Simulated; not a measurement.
`C/C(O)=C\[SeH]` + HBr → `C/C(O)=C/Br` + H₂Se  (substitution at a C–Se bond)

Calculated with an electronic-structure code (gas phase, PBE0-D4/def2-TZVP geometries, no zero-point term in ΔE). CCSD(T)/CBS adds triple-zeta CCSD(T) − MP2 to the extrapolated MP2 energy (def2 sets, frozen cores). Double bonds are as drawn, so ΔE can hold a change between cis and trans. DFT in def2-TZVPP. B3LYP here is the variant with VWN-RPA as its local correlation; programs differ in this. For Br, Se outer-core shells are correlated without core-valence functions, which leaves a few kJ/mol of doubt a bond. Scalar relativity is left out up to krypton. Each species was taken in one conformer, which may not be the lowest.

```
             level  ΔE (kJ/mol)  difference from CCSD(T)/CBS
            PBE-D4         -9.9                         -3.0
         r2SCAN-D4        -11.1                         -4.2
           PBE0-D4         -8.4                         -1.5
          B3LYP-D4         -8.7                         -1.8
           ωB97X-V         -8.1                         -1.2
           ωB97M-V         -7.8                         -0.9
            B2PLYP         -9.8                         -2.9
               PBE        -11.6                         -4.7
              PBE0        -10.0                         -3.1
             B3LYP        -11.4                         -4.5
     HF/def2-TZVPP         -9.3                         -2.4
   CCSD/def2-TZVPP         -6.4                          0.5
CCSD(T)/def2-TZVPP         -6.6                          0.3
    MP2/def2-QZVPP         -6.1                          0.8
SCS-MP2/def2-QZVPP         -6.3                          0.6
      HF/CBS(def2)         -8.9                         -2.0
       CCSD(T)/CBS         -6.9                            0
```

Largest T1 diagnostic among the species: 0.011.

CCSD(T)/CBS has its own doubt, a few kJ/mol and more with outer-core shells, so smaller differences from it don't rank the levels.

Wall-clock times of runs on species here (2 to 11 atoms): PBE-D4/def2-TZVPP single point (4 runs), 0.55 to 3.1 s each; B97M-V/def2-TZVPP single point (3 runs), 1.4 to 10 s each; r2SCAN-D4/def2-TZVPP single point (4 runs), 1.1 to 6.5 s each; wB97M-V/def2-TZVPP single point (4 runs), 1.5 to 14 s each; PBE0-D4/def2-TZVP relaxation (4 runs), 2.5 to 41 s each; CCSD(T)/def2-TZVPP single point (4 runs), 0.89 s to 5.2 min each. They ran on 2 to 4 threads of AMD EPYC 7R13 or Arm Neoverse V1. The hosts were shared with other jobs. The program was a development build.
